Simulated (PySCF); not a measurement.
C₂H₄BClO₂Si, SMILES B(O)(C#C[SiH2]Cl)O.

Geometry optimised at PBE0-D3(BJ)/def2-SVP. This is a generated structure with no PubChem entry under its InChIKey; it may be hypothetical. One conformer was computed; it need not be the lowest.

Vertical ionisation energy (IE) and electron affinity (EA) in eV. Rows of orbital energies are one-electron estimates. Where ΔSCF, EOM or ADC give a negative EA the extra electron is unbound and the value depends on the basis.

```json
[
 {"level": "−ε(HOMO), −ε(LUMO), M06-2X/def2-TZVP (PySCF)", "IE": "9.88", "EA": "0.47"},
 {"level": "−ε(HOMO), −ε(LUMO), PBE/def2-TZVP (PySCF)", "IE": "7.37", "EA": "2.22"}
]
```
